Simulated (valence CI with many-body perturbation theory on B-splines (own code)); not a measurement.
E1 transitions of Es68+

Calculated by relativistic CI+MBPT: three valence electrons over a frozen Dirac-Fock core [Ar] 3d10, radial functions for each j: 11 s, 11 p, 9 d, 7 f, 5 g, 2 h, 1 i, with the one-electron correlation potential Σ1, the two-electron term Σ2, the three-electron term Σ3, Breit, model QED; selected CI, second order for the rest (own B-spline code, finite nucleus).

No measured spectrum was set against this ion. As an estimate, large intervals hold to a few tenths of a per cent, small ones and those within an open d or f shell to about a per cent.

Lines 51 to 100 of 282 in falling wavelength, among levels below 1667.9 eV, chosen from the strongest by gf and those to the six lowest levels. Wavelengths and rates use the calculated energies. Electric multipoles are in the length gauge, E1 and E2 with the static RPA response of the core. Weak lines are less certain than strong ones. Lines between different terms over intervals too small for the method are left out, as are lines whose strength nearly cancels. The highest levels of a list are the least certain.

Levels are named by their leading jj configuration (3d3/2^4 stands for four electrons in 3d with j = 3/2), which in mixed levels can hold well under half, so a name can repeat and another be missing. Letters in brackets count levels of one name in rising energy.

```csv
λ vac (nm),Upper,Lower,A (s⁻¹),S (a.u.) with core polarisation,S without
6.688,(4p1/2 4p3/2 4d5/2) J=5/2 [b],(4s 4p3/2 4d5/2) J=7/2 [a],5.14e+10,4.55e-02,4.79e-02
6.677,(4p1/2 4p3/2^2) J=3/2,(4s 4p3/2^2) J=5/2,1.01e+11,5.95e-02,6.25e-02
6.675,(4p1/2 4p3/2 4d5/2) J=7/2 [b],(4s 4p3/2 4d5/2) J=7/2 [a],3.21e+10,3.77e-02,3.97e-02
6.665,(4p1/2^2 4p3/2) J=3/2,(4s 4p1/2 4p3/2) J=5/2,1.36e+11,7.96e-02,8.37e-02
6.612,(4p1/2 4p3/2^2) J=5/2,(4s 4p3/2^2) J=5/2,6.37e+10,5.45e-02,5.73e-02
6.542,(4p1/2 4p3/2 4d5/2) J=9/2,(4s 4p3/2 4d5/2) J=9/2,6.09e+10,8.42e-02,8.85e-02
6.530,(4p1/2 4p3/2 4d3/2) J=5/2 [b],(4s 4p3/2 4d3/2) J=7/2,1.04e+11,8.61e-02,9.06e-02
6.386,(4p1/2 4p3/2 4d3/2) J=3/2 [b],(4s 4p3/2 4d3/2) J=5/2 [a],6.65e+10,3.42e-02,3.59e-02
6.373,(4p1/2^2 4d3/2) J=3/2,(4s 4p1/2 4d3/2) J=3/2 [a],4.01e+10,2.05e-02,2.15e-02
6.215,(4p1/2^2 4p3/2) J=3/2,(4s 4p1/2 4p3/2) J=3/2 [a],3.55e+10,1.68e-02,1.77e-02
5.847,(4s 4p1/2 4d3/2) J=3/2 [a],(4s 4p1/2 4p3/2) J=3/2 [b],4.19e+10,1.65e-02,1.73e-02
5.511,(4s 4p1/2 4d3/2) J=5/2,(4s 4p1/2 4p3/2) J=3/2 [b],1.09e+10,5.41e-03,5.67e-03
5.469,(4p1/2 4p3/2 4d3/2) J=5/2 [a],(4p1/2 4p3/2^2) J=5/2,5.96e+10,2.89e-02,3.02e-02
5.406,(4s 4p1/2 4d3/2) J=3/2 [a],(4s 4p1/2 4p3/2) J=5/2,1.42e+10,4.43e-03,4.64e-03
5.212,(4p1/2^2 4d3/2) J=3/2,(4p1/2^2 4p3/2) J=3/2,7.86e+10,2.20e-02,2.30e-02
5.118,(4s 4p1/2 4d3/2) J=5/2,(4s 4p1/2 4p3/2) J=5/2,5.40e+10,2.14e-02,2.24e-02
5.106,(4s 4p1/2 4d3/2) J=3/2 [a],(4s 4p1/2 4p3/2) J=3/2 [a],1.44e+10,3.78e-03,3.95e-03
5.068,(4s 4p1/2 4d3/2) J=1/2,(4s 4p1/2 4p3/2) J=3/2 [b],4.93e+09,6.33e-04,6.56e-04
4.988,(4s 4p1/2 4d3/2) J=3/2 [b],(4s 4p1/2 4p3/2) J=3/2 [b],1.19e+10,2.92e-03,3.05e-03
4.848,(4s 4p1/2 4d3/2) J=5/2,(4s 4p1/2 4p3/2) J=3/2 [a],1.51e+09,5.09e-04,5.28e-04
4.846,(4s^2 4d3/2) J=3/2,(4s^2 4p3/2) J=3/2,2.88e+10,6.48e-03,6.74e-03
4.663,(4s 4p1/2 4d3/2) J=3/2 [b],(4s 4p1/2 4p3/2) J=5/2,9.17e+08,1.84e-04,1.87e-04
4.501,(4s 4p1/2 4d3/2) J=1/2,(4s 4p1/2 4p3/2) J=3/2 [a],1.60e+10,1.44e-03,1.50e-03
4.438,(4s 4p1/2 4d3/2) J=3/2 [b],(4s 4p1/2 4p3/2) J=3/2 [a],3.29e+10,5.68e-03,5.92e-03
4.344,(4s 4p1/2 4f7/2) J=5/2,(4s 4p1/2 4d5/2) J=3/2,5.06e+11,1.23e-01,1.28e-01
4.343,(4s 4p1/2 4f7/2) J=7/2 [b],(4s 4p1/2 4d5/2) J=5/2 [b],4.03e+11,1.30e-01,1.35e-01
4.308,(4s 4p1/2 4f7/2) J=5/2,(4s 4p1/2 4d5/2) J=5/2 [b],8.52e+10,2.02e-02,2.10e-02
4.290,(4s^2 4f7/2) J=7/2,(4s^2 4d5/2) J=5/2,5.18e+11,1.62e-01,1.68e-01
4.281,(4p1/2^2 4f7/2) J=7/2,(4p1/2^2 4d5/2) J=5/2,3.43e+11,1.06e-01,1.10e-01
4.276,(4s 4p1/2 4f7/2) J=7/2 [a],(4s 4p1/2 4d5/2) J=5/2 [a],4.64e+11,1.43e-01,1.49e-01
4.275,(4s 4p3/2 4d5/2) J=7/2 [a],(4p1/2^2 4d5/2) J=5/2,3.89e+10,1.20e-02,1.25e-02
4.266,(4s 4p1/2 4f7/2) J=9/2,(4s 4p1/2 4d5/2) J=7/2,3.83e+11,1.47e-01,1.52e-01
4.212,(4s 4p1/2 4f7/2) J=7/2 [b],(4s 4p1/2 4d5/2) J=7/2,6.53e+10,1.93e-02,2.01e-02
4.084,(4s^2 4p3/2) J=3/2,(4s 4p1/2^2) J=1/2,8.21e+08,1.10e-04,1.15e-04
3.900,(4s 4p1/2 4d5/2) J=5/2 [a],(4s 4p1/2 4p3/2) J=3/2 [b],1.31e+10,2.30e-03,2.39e-03
3.846,(4s 4p3/2 4d5/2) J=3/2 [a],(4s 4p3/2^2) J=3/2,4.22e+11,4.74e-02,4.94e-02
3.793,(4s 4p3/2 4d5/2) J=3/2 [a],(4s 4p3/2^2) J=1/2,1.33e+11,1.44e-02,1.50e-02
3.705,(4p1/2 4p3/2 4d5/2) J=3/2 [a],(4p1/2 4p3/2^2) J=3/2,5.83e+11,5.86e-02,6.11e-02
3.702,(4p1/2 4p3/2 4d5/2) J=5/2 [a],(4p1/2 4p3/2^2) J=5/2,5.41e+11,8.13e-02,8.48e-02
3.699,(4s 4p1/2 4d5/2) J=5/2 [a],(4s 4p1/2 4p3/2) J=5/2,3.70e+10,5.54e-03,5.78e-03
3.680,(4s 4p1/2 4d5/2) J=3/2,(4s 4p1/2 4p3/2) J=1/2,8.57e+11,8.44e-02,8.80e-02
3.677,(4s 4p1/2 4d5/2) J=5/2 [b],(4s 4p1/2 4p3/2) J=3/2 [b],8.23e+11,1.21e-01,1.26e-01
3.651,(4s 4p1/2 4d5/2) J=3/2,(4s 4p1/2 4p3/2) J=3/2 [b],2.56e+11,2.46e-02,2.57e-02
3.629,(4p1/2^2 4d5/2) J=5/2,(4p1/2^2 4p3/2) J=3/2,9.12e+11,1.29e-01,1.35e-01
3.624,(4p1/2 4p3/2 4d5/2) J=3/2 [b],(4p1/2 4p3/2^2) J=1/2,9.53e+11,8.95e-02,9.33e-02
3.620,(4p1/2 4p3/2 4d5/2) J=1/2,(4p1/2 4p3/2^2) J=1/2,1.24e+12,5.79e-02,6.04e-02
3.616,(4s 4p3/2 4d5/2) J=5/2 [a],(4s 4p3/2^2) J=5/2,8.67e+11,1.21e-01,1.27e-01
3.609,(4s 4p3/2 4d5/2) J=1/2,(4s 4p3/2^2) J=1/2,1.33e+12,6.18e-02,6.45e-02
3.596,(4s 4p1/2 4f5/2) J=5/2 [b],(4s 4p1/2 4d3/2) J=3/2 [b],5.37e+11,7.40e-02,7.71e-02
3.595,(4s 4p3/2 4d5/2) J=3/2 [b],(4s 4p3/2^2) J=3/2,1.81e+11,1.66e-02,1.73e-02
```

Run time: the calculation behind this took 2.1 min of wall time on one thread of Arm Neoverse V1. The host was shared with other jobs.
